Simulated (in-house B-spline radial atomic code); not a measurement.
Orbital energies and mean radii along the 67-electron series, configuration [Kr] 4d10 4f14 5s2 5p5. The effective charge is n√(-2ε), a non-relativistic measure. Computed with a B-spline radial code for spherical atoms: Dirac-Hartree-Fock, average of the configuration, finite nuclei.

```json
{"ion": "Th23+", "Z": "90", "energy of 4d3/2 (Eh)": "-46.411", "mean radius of 4d3/2 (bohr)": "0.35997", "energy of 5p3/2 (Eh)": "-24.387", "mean radius of 5p3/2 (bohr)": "0.73621", "energy of 5s1/2 (Eh)": "-29.014", "mean radius of 5s1/2 (bohr)": "0.66286", "effective charge of 4d3/2": "38.538"}
{"ion": "Pa24+", "Z": "91", "energy of 4d3/2 (Eh)": "-49.046", "mean radius of 4d3/2 (bohr)": "0.35343", "energy of 5p3/2 (Eh)": "-25.971", "mean radius of 5p3/2 (bohr)": "0.71957", "energy of 5s1/2 (Eh)": "-30.859", "mean radius of 5s1/2 (bohr)": "0.64773", "effective charge of 4d3/2": "39.617"}
{"ion": "U25+", "Z": "92", "energy of 4d3/2 (Eh)": "-51.751", "mean radius of 4d3/2 (bohr)": "0.3471", "energy of 5p3/2 (Eh)": "-27.599", "mean radius of 5p3/2 (bohr)": "0.7037", "energy of 5s1/2 (Eh)": "-32.759", "mean radius of 5s1/2 (bohr)": "0.63325", "effective charge of 4d3/2": "40.694"}
{"ion": "Np26+", "Z": "93", "energy of 4d3/2 (Eh)": "-54.524", "mean radius of 4d3/2 (bohr)": "0.34099", "energy of 5p3/2 (Eh)": "-29.271", "mean radius of 5p3/2 (bohr)": "0.68854", "energy of 5s1/2 (Eh)": "-34.717", "mean radius of 5s1/2 (bohr)": "0.61931", "effective charge of 4d3/2": "41.77"}
{"ion": "Pu27+", "Z": "94", "energy of 4d3/2 (Eh)": "-57.367", "mean radius of 4d3/2 (bohr)": "0.33507", "energy of 5p3/2 (Eh)": "-30.987", "mean radius of 5p3/2 (bohr)": "0.67405", "energy of 5s1/2 (Eh)": "-36.731", "mean radius of 5s1/2 (bohr)": "0.60594", "effective charge of 4d3/2": "42.846"}
{"ion": "Am28+", "Z": "95", "energy of 4d3/2 (Eh)": "-60.279", "mean radius of 4d3/2 (bohr)": "0.32934", "energy of 5p3/2 (Eh)": "-32.747", "mean radius of 5p3/2 (bohr)": "0.66017", "energy of 5s1/2 (Eh)": "-38.803", "mean radius of 5s1/2 (bohr)": "0.59305", "effective charge of 4d3/2": "43.92"}
{"ion": "Cm29+", "Z": "96", "energy of 4d3/2 (Eh)": "?", "mean radius of 4d3/2 (bohr)": "?", "energy of 5p3/2 (Eh)": "?", "mean radius of 5p3/2 (bohr)": "?", "energy of 5s1/2 (Eh)": "?", "mean radius of 5s1/2 (bohr)": "?", "effective charge of 4d3/2": "?"}
{"ion": "Bk30+", "Z": "97", "energy of 4d3/2 (Eh)": "?", "mean radius of 4d3/2 (bohr)": "?", "energy of 5p3/2 (Eh)": "?", "mean radius of 5p3/2 (bohr)": "?", "energy of 5s1/2 (Eh)": "?", "mean radius of 5s1/2 (bohr)": "?", "effective charge of 4d3/2": "?"}
{"ion": "Cf31+", "Z": "98", "energy of 4d3/2 (Eh)": "-69.432", "mean radius of 4d3/2 (bohr)": "0.3132", "energy of 5p3/2 (Eh)": "-38.292", "mean radius of 5p3/2 (bohr)": "0.62186", "energy of 5s1/2 (Eh)": "-45.376", "mean radius of 5s1/2 (bohr)": "0.55707", "effective charge of 4d3/2": "47.136"}
```

Problem. Fill in the row of Cm29+.

Solution. energy of 4d3/2 (Eh): -63.261; mean radius of 4d3/2 (bohr): 0.32379; energy of 5p3/2 (Eh): -34.551; mean radius of 5p3/2 (bohr): 0.64688; energy of 5s1/2 (Eh): -40.935; mean radius of 5s1/2 (bohr): 0.58061; effective charge of 4d3/2: 44.993.

Problem. Fill in the row of Bk30+.

Solution. energy of 4d3/2 (Eh): -66.312; mean radius of 4d3/2 (bohr): 0.31841; energy of 5p3/2 (Eh): -36.399; mean radius of 5p3/2 (bohr): 0.63412; energy of 5s1/2 (Eh): -43.126; mean radius of 5s1/2 (bohr): 0.56863; effective charge of 4d3/2: 46.065.

Problem. How does the screening of 4d3/2 change?

Solution. Z less the effective charge goes from 51.46 at Z = 90 to 50.86 at Z = 98; as the effective charge is taken from the energy by the non-relativistic formula, relativistic binding enters this too.

Timing: 9 timed runs behind this took 0.52 to 1.8 s of wall time each (median 0.95 s), on one thread (processor not recorded).
